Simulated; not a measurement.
Fr36+, 51 electrons, occupied as [Kr] 4d10 4f5.

Calculated with a radial shooting solver on a logarithmic mesh with Libxc functionals: non-relativistic Kohn-Sham, PBE, spin-polarised, spherical densities, point nucleus; open shells are filled with parallel spins first (spin-orbit coupling, left out, can overturn this in heavy ions); relativity is left out, which matters for an element this heavy.

Energy parts (eV):
part                       energy
total                  -592406.23
kinetic                 592322.60
electron-nucleus      -1334946.03
Hartree                 159564.25
exchange-correlation     -9347.04

Orbitals (lengths in bohr, moments of r in powers of bohr; <r^-3> diverges for s and p1/2; r(90%) holds 90 % of the orbital's charge):
[
 {"orbital": "1s up", "occ.": "1", "eigenvalue (eV)": "-90753.82", "r(90%)": "0.0309", "<r^-3>": "-"},
 {"orbital": "1s down", "occ.": "1", "eigenvalue (eV)": "-90753.84", "r(90%)": "0.0309", "<r^-3>": "-"},
 {"orbital": "2s up", "occ.": "1", "eigenvalue (eV)": "-16647.95", "r(90%)": "0.112", "<r^-3>": "-"},
 {"orbital": "2s down", "occ.": "1", "eigenvalue (eV)": "-16647.41", "r(90%)": "0.112", "<r^-3>": "-"},
 {"orbital": "2p up", "occ.": "3", "eigenvalue (eV)": "-16117.87", "r(90%)": "0.0992", "<r^-3>": "23610"},
 {"orbital": "2p down", "occ.": "3", "eigenvalue (eV)": "-16117.56", "r(90%)": "0.0992", "<r^-3>": "23610"},
 {"orbital": "3s up", "occ.": "1", "eigenvalue (eV)": "-5093.515", "r(90%)": "0.264", "<r^-3>": "-"},
 {"orbital": "3s down", "occ.": "1", "eigenvalue (eV)": "-5083.977", "r(90%)": "0.264", "<r^-3>": "-"},
 {"orbital": "3p up", "occ.": "3", "eigenvalue (eV)": "-4840.484", "r(90%)": "0.256", "<r^-3>": "5326"},
 {"orbital": "3p down", "occ.": "3", "eigenvalue (eV)": "-4831.900", "r(90%)": "0.256", "<r^-3>": "5341"},
 {"orbital": "3d up", "occ.": "5", "eigenvalue (eV)": "-4369.257", "r(90%)": "0.230", "<r^-3>": "959.5"},
 {"orbital": "3d down", "occ.": "5", "eigenvalue (eV)": "-4363.219", "r(90%)": "0.230", "<r^-3>": "962.2"},
 {"orbital": "4s up", "occ.": "1", "eigenvalue (eV)": "-2104.339", "r(90%)": "0.527", "<r^-3>": "-"},
 {"orbital": "4s down", "occ.": "1", "eigenvalue (eV)": "-2095.477", "r(90%)": "0.528", "<r^-3>": "-"},
 {"orbital": "4p up", "occ.": "3", "eigenvalue (eV)": "-1989.437", "r(90%)": "0.529", "<r^-3>": "1537"},
 {"orbital": "4p down", "occ.": "3", "eigenvalue (eV)": "-1980.466", "r(90%)": "0.530", "<r^-3>": "1526"},
 {"orbital": "4d up", "occ.": "5", "eigenvalue (eV)": "-1779.277", "r(90%)": "0.528", "<r^-3>": "261.2"},
 {"orbital": "4d down", "occ.": "5", "eigenvalue (eV)": "-1769.791", "r(90%)": "0.529", "<r^-3>": "259.0"},
 {"orbital": "4f up", "occ.": "5", "eigenvalue (eV)": "-1503.537", "r(90%)": "0.505", "<r^-3>": "69.31"},
 {"orbital": "4f down", "occ.": "0", "eigenvalue (eV)": "-1492.148", "r(90%)": "0.507", "<r^-3>": "68.98"}
]

The highest occupied level is 4f up at -1503.5 eV. Virial ratio -V/T = 2.00014. The density falls to 0.001 e/bohr^3 at r = 1.06 bohr. For comparison, the ionisation energy in NIST's Atomic Spectra Database is 1530 eV (theoretical). In exact Kohn-Sham theory the highest level is minus the ionisation energy, but local and semilocal functionals leave it too shallow, through self-interaction and a potential that decays too fast; potentials with the right tail come closer. The spin density at the nucleus is -6.72 e/bohr^3 (1s 0.02, 2s -2.49, 3s -13.99, 4s 9.74). The electron density at the nucleus is 4.741e+05 e/bohr^3.

The calculation behind this needed 0.11 s of wall time on one thread (processor not recorded).
